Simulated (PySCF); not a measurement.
Fm⁸⁴⁺ (fermium, charge +84) across methods

[Ne] 3s2 3p4, high-spin 3P determinant. All numbers are calculated (PySCF 2.14, the spin-free X2C one-electron Hamiltonian (Gaussian nucleus), in an even-tempered Gaussian basis (16 s from 31 bohr⁻², ratio 2.5; 13 p from 40 bohr⁻², ratio 2.5; 4 d from 160 bohr⁻², ratio 2.7; 4 f from 240 bohr⁻², ratio 2.7)).

```json
{"method": "PBE", "E (hartree)": "-25073.92", "mean ε 3s β (eV)": "-14024.7", "mean ε 3p α (eV)": "-12601.7", "mean ε 3p β (eV)": "-12570.6", "Σ⟨r²⟩ (bohr²)": "0.1297", "⟨S²⟩": "2.000"}
{"method": "r2SCAN", "E (hartree)": "-25072.38", "mean ε 3s β (eV)": "-14029.3", "mean ε 3p α (eV)": "-12610.7", "mean ε 3p β (eV)": "-12576.3", "Σ⟨r²⟩ (bohr²)": "0.1297", "⟨S²⟩": "2.000"}
{"method": "UHF", "E (hartree)": "-25067.87909", "mean ε 3s β (eV)": "-14115.6", "mean ε 3p α (eV)": "-12692.6", "mean ε 3p β (eV)": "-12654.6", "Σ⟨r²⟩ (bohr²)": "0.1297", "⟨S²⟩": "2.000"}
{"method": "PW91", "E (hartree)": "-25075.25", "mean ε 3s β (eV)": "-14026.0", "mean ε 3p α (eV)": "-12602.6", "mean ε 3p β (eV)": "-12571.9", "Σ⟨r²⟩ (bohr²)": "0.1297", "⟨S²⟩": "2.000"}
{"method": "PBE0", "E (hartree)": "-25072.58", "mean ε 3s β (eV)": "-14048.0", "mean ε 3p α (eV)": "-12624.9", "mean ε 3p β (eV)": "-12592.1", "Σ⟨r²⟩ (bohr²)": "0.1297", "⟨S²⟩": "2.000"}
{"method": "MN15", "E (hartree)": "-25099.11", "mean ε 3s β (eV)": "-14050.6", "mean ε 3p α (eV)": "-12610.0", "mean ε 3p β (eV)": "-12595.0", "Σ⟨r²⟩ (bohr²)": "0.1294", "⟨S²⟩": "2.000"}
{"method": "LDA", "E (hartree)": "-25053.76", "mean ε 3s β (eV)": "-14018.0", "mean ε 3p α (eV)": "-12597.4", "mean ε 3p β (eV)": "-12565.6", "Σ⟨r²⟩ (bohr²)": "0.1298", "⟨S²⟩": "2.000"}
```

Spin-orbit coupling is strong in this species (close to jj coupling), so the high-spin LS determinant is a model state, not a physical level.
